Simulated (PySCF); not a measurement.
Predicted microwave data (PBE0/pcSseg-1 in PySCF (dipole) on a GFN2-xTB geometry, gas phase) for one isomer of C6H11F3:

| Item | Value |
| --- | --- |
| Rotational constants | A = 1824, B = 1181, C = 875.8 MHz |
| Dipole components | \|μa\| = 0.87 D, \|μb\| = 1.14 D, \|μc\| = 0.22 D |
| Inertial defect | -127.87 u·Å² |
| κ | -0.36 |

Question: Which candidate fits, each taken in the one conformer that was computed?
A. `[CH3:1][C:2]([CH2:3][F:4])([CH2:5][F:6])[CH2:7][CH2:8][F:9]` with C1–C2–C3–F4 63°, C1–C2–C5–F6 65°, C1–C2–C7–C8 62°, C2–C7–C8–F9 72°
B. `[CH3:1][C@@H:2]([CH2:3][CH2:4][F:5])[CH2:6][CH:7]([F:8])[F:9]` with C1–C2–C3–C4 67°, C2–C3–C4–F5 76°, C1–C2–C6–C7 176°, C2–C6–C7–F8 -51°
C. `[CH3:1][CH2:2][CH2:3][C@@H:4]([CH2:5][F:6])[CH:7]([F:8])[F:9]` with C1–C2–C3–C4 173°, C2–C3–C4–C5 68°, C3–C4–C5–F6 -177°, C3–C4–C7–F8 64°
D. `[CH3:1][CH2:2][C@@:3]([CH3:4])([CH2:5][F:6])[CH:7]([F:8])[F:9]` with C1–C2–C3–C4 -61°, C2–C3–C5–F6 54°, C2–C3–C7–F8 179°
E. `[CH3:1][CH2:2][C@@H:3]([CH3:4])[C@H:5]([F:6])[CH:7]([F:8])[F:9]` with C1–C2–C3–C4 170°, C2–C3–C5–F6 -62°, C3–C5–C7–F8 -156°

Answer: A. It is CC(CF)(CF)CCF, an asymmetric top, point group C1. The candidates at the same level (rigid rotor, commonest isotopes):

| SMILES | A (MHz) | B (MHz) | C (MHz) | μa (D) | μb (D) | μc (D) | Δ (u·Å²) | point group | rotor |
| --- | --- | --- | --- | --- | --- | --- | --- | --- | --- |
| CC[C@@](C)(CF)C(F)F | 1907 | 1313 | 1045 | 1.75 | 0.59 | 0.97 | -166.43 | C1 | asymmetric top |
| C[C@@H](CCF)CC(F)F | 1948 | 1071 | 865.2 | 3.40 | 1.10 | 0.27 | -147.36 | C1 | asymmetric top |
| CC(CF)(CF)CCF | 1824 | 1181 | 875.8 | 0.87 | 1.14 | 0.22 | -127.87 | C1 | asymmetric top |
| CCC[C@@H](CF)C(F)F | 1782 | 1002 | 743.8 | 1.90 | 1.15 | 0.06 | -108.46 | C1 | asymmetric top |
| CC[C@@H](C)[C@H](F)C(F)F | 2205 | 993.5 | 932.4 | 1.62 | 0.90 | 0.13 | -195.88 | C1 | near-prolate asymmetric top |

`CCC[C@@H](CF)C(F)F` has B 15 % too low; `C[C@@H](CCF)CC(F)F` has B 9 % too low; `CC[C@@](C)(CF)C(F)F` has C 19 % too high; `CC[C@@H](C)[C@H](F)C(F)F` has A 21 % too high. No structure here is proved a minimum.

Cost: 5 timed runs behind this (PBE0/pcSseg-1 NMR shielding; inputs of 20 atoms) needed 39 to 81 s of wall time each (median 80 s), on one thread of various AMD EPYC and Arm Neoverse processors. The hosts were shared with other jobs, which can slow a run.
